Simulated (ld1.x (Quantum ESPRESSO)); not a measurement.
## Fr: variants of one TM potential

Base potential:

```json
{
  "Element": "Fr (Z = 87)",
  "Generator": "ld1.x (Quantum ESPRESSO) 7.5",
  "Type": "norm-conserving Troullier–Martins (Kleinman–Bylander form)",
  "Functional": "PBE",
  "Relativity": "scalar-relativistic",
  "Frozen core": "[Xe] 4f14 5d10 6s2",
  "Valence charge": "7",
  "Reference configuration": "6p6 6d0 7s0 7p0 (charge +1)",
  "Partial waves": "6p (bound): rc 3.40 bohr; 6d (bound, empty): rc 4.20 bohr; 7s (bound, empty): rc 3.75 bohr",
  "Local potential": "the s channel",
  "Core correction": "a·sin(br)/r model core, default radius (core density twice the valence density)"
}
```

Cutoffs, loose and tight: the cutoffs (Ry, on a coarse ladder) from which the occupation-weighted sum of valence levels, in a spherical-Bessel basis at the reference potential, stays within 10 and 1 mRy of its value at 400 Ry. They do not see the model core or the augmentation charge, which bear on the density cutoff. Test errors are all-electron minus pseudo excitation energies from the reference, over the configurations 6p6 6d0 7s1 7p0; 6p6 6d0 7s0.5 7p0; 6p6 6d0 7s0 7p1; 6p5 6d0 7s1 7p0; 6p6 6d0.5 7s0.5 7p0; 6p6 6d1 7s0 7p0. A dash means not determined; rows that change the core or the reference have their own tests.

A true bound ghost makes a file unfit for plane-wave use even where its test errors are small: the radial tests pick states by their node count and pass the ghost by.

The default core radius of the base comes out at 1.56 bohr.

On the changes marked as counting shells twice: ld1.x takes every shell without a wave as core, so the model core holds the marked electrons as well and exchange and correlation see them twice. This cancels in the reference configuration, but the file is broken for other ones, and its errors say nothing about a proper core correction.

| change | outcome | cutoff, loose | cutoff, tight | bound ghosts | largest test error (meV) |
| --- | --- | --- | --- | --- | --- |
| base | generated | 6 Ry | 12 Ry | none | -198 |
| reference 6p6 6d0 7s0 7p1 (7p counted twice) | generated | 6 Ry | 12 Ry | none | -82 |
| functional PBEsol | generated | 6 Ry | 12 Ry | none | -200 |
| fully relativistic | generated | 8 Ry | 12 Ry | none | -192 |
| wave 6p (bound): rc 3.40 bohr becomes 6p (bound): rc 3.68 bohr | generated | 8 Ry | 12 Ry | none | -206 |
| wave 7s (bound): rc 3.75 bohr becomes 7s (bound): rc 3.20 bohr | generated | 6 Ry | 12 Ry | none | -56 |
| core [Rn], valence charge 1; reference 7s1 7p0; waves now 7s (bound): rc 4.20 bohr; 7p (bound): rc 4.20 bohr; 6d channel at 0.15 Ry: rc 3.45 bohr; local potential all-electron potential smoothed inside 3.95 bohr (lloc = -1); core correction Bessel-smoothed model core inside 2.25 bohr | generated | 6 Ry | 6 Ry | s | -7.3 |
| wave 6d (bound): rc 4.20 bohr becomes 6d (bound): rc 5.48 bohr | generated | 6 Ry | 12 Ry | none | -198 |

(1) What comes out with this change to the base: core correction none?

(2) What comes out with this change to the base: non-relativistic?

(3) What comes out with this change to the base: all radii but the core radius scaled by about 1.21 (s 4.54, p 4.12, d 5.10 bohr)?

## Answers

(1) outcome: generated; cutoff, loose: 6 Ry; cutoff, tight: 12 Ry; bound ghosts: none; largest test error (meV): -159.

(2) outcome: generated; cutoff, loose: 6 Ry; cutoff, tight: 12 Ry; bound ghosts: none; largest test error (meV): -140.

(3) outcome: generated; cutoff, loose: 8 Ry; cutoff, tight: 10 Ry; bound ghosts: none; largest test error (meV): -220.

Run times: 11 timed runs behind this needed 1.4 to 2.8 s of wall time each (median 1.8 s), on one thread (processor not recorded).
